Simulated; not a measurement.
An input meant for Si3C (charge 0, singlet).

```yaml
crystal:
  periodic: [false, false, false]
  atoms:
    - {symbol: Si, position_ang: [0.276194, -0.415196, 1.755946]}
    - {symbol: Si, position_ang: [-1.127059, -0.419042, -0.111505]}
    - {symbol: Si, position_ang: [1.149843, 0.155386, -0.333541]}
    - {symbol: C, position_ang: [-0.298978, 0.678852, -1.310910]}
basis:
  gaussian: {orbitals: x2c-TZVPPall}
total_charge: 3
magnetization: {spin_polarized: true, initial_magnetization: 1}
hamiltonian: {xc: {name: B97M-V}}
scf: {omitted_lower_state_checks: [starts]}
```

```sh
$ dft run in.yaml --threads 4 --pin off --events-out ev --progress --plain --max-ram 3916MiB
```

Output, abridged:

```
Functional definition: B97M-V
1086 factors; their error is unknown
mean field evaluation 1: about -24610.8877 eV, gradient 9.7e1 eV
mean field evaluation 2: about -24393.6632 eV, gradient 1.4e2 eV
mean field evaluation 4: about -24651.9848 eV, gradient 4.4e1 eV
mean field evaluation 8: about -24666.8135 eV, gradient 3.6e0 eV
mean field evaluation 16: about -24666.8795 eV, gradient 7.2e-2 eV
mean field -24666.87973978 eV, -906.4911106253 hartree, gradient 3.3e-5 eV, S^2 0.941194; 0 other end points of the search recorded, 0 dependent functions left out
reference -24666.87979931 eV, -906.4911128131 hartree; 23, 22 occupied and 134, 135 virtual orbitals, 1086 factors
Total energy: -24666.87979931 eV, -906.4911128131 hartree
Relativity: scalar
Checks for a lower state left out: starts
```

Something in this input is off. What?

The charge is far from what the species holds (3 typed, 0 meant). The run converged. The result belongs to that input, not to the species as meant. The charge 3 doublet is spin-contaminated (final ⟨S²⟩ up to 0.94, 0.75 for a pure state).

The run behind this (4 atoms in its input) needed 9 s (wall time) on 4 threads of Arm Neoverse V2. The host was shared with other jobs. The program was a development build.
